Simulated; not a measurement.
Values are calculated unless marked as measured or tabulated.
The protactinium ion Pa37+, configuration [Kr] 4d10 4f8 (the NIST ground configuration). Level of theory: non-relativistic Kohn-Sham, TPSS, spin-polarised, spherical densities, point nucleus; open shells are filled with parallel spins first (spin-orbit coupling, left out, can overturn this in heavy ions); meta-GGA in the generalised Kohn-Sham scheme; relativity is left out, which matters for an element this heavy (a radial shooting solver on a logarithmic mesh with Libxc functionals).

Radial electron density D(r) = 4 pi r^2 rho(r):

r (bohr)  D(r) (e/bohr)  spin D(r)
0.001013          5.824  -0.000112
0.001142          7.232  -0.000139
0.001287          8.953  -0.000172
0.001452          11.05  -0.000213
0.001637          13.58  -0.000261
0.001845          16.62  -0.000320
0.002081          20.24  -0.000389
0.002346          24.52  -0.000471
0.002645          29.53  -0.000568
0.003006          35.72  -0.000686
0.003389          42.36  -0.000814
0.003821          49.80  -0.000957
0.004309          57.97   -0.00112
0.004858          66.75   -0.00129
0.005477          75.91   -0.00147
0.006176          85.15   -0.00166
0.006963          94.09   -0.00185
0.007851          102.2   -0.00204
0.008923          109.5   -0.00226
0.01006           114.5   -0.00247
0.01134           117.3   -0.00272
0.01279           117.9   -0.00303
0.01442           116.6   -0.00347
0.01626           113.9   -0.00409
0.01833           110.9   -0.00497
0.02067           109.2   -0.00615
0.0233            110.0   -0.00762
0.02649           115.1   -0.00931
0.02986           124.1    -0.0105
0.03367           136.3    -0.0105
0.03796           149.6   -0.00741
0.0428            161.1    0.00177
0.04826           167.8     0.0225
0.05441           167.9     0.0646
0.06135           161.9      0.145
0.06917           152.8      0.294
0.07862           144.8      0.583
0.08864           143.2       1.06
0.09995           148.1       1.84
0.1127            156.0       3.06
0.1271            160.1       4.86
0.1433            154.4       7.32
0.1615            137.8       10.4
0.1821            116.0       13.9
0.2053            98.28       17.3
0.2334            91.34       20.2
0.2631            95.07       21.5
0.2967            100.5       21.0
0.3345            98.23       18.6
0.3771            84.28       14.8
0.4252            61.99       10.5
0.4794            38.56       6.55
0.5406            20.00       3.55
0.6095            8.529       1.63
0.6927            2.730      0.584
0.781            0.7415      0.181
0.8806           0.1565     0.0444
0.9929          0.02504    0.00831
1.119          0.002958    0.00115

D(r) has 4 maxima, at r = 0.0125, 0.0515, 0.127, 0.309 bohr, and minima at 0.0213, 0.0859, 0.233 bohr, inside which lie 1.92, 11.51, 30.72 electrons.

Timing: the run behind this took 0.22 s (wall time) on one thread (processor not recorded).
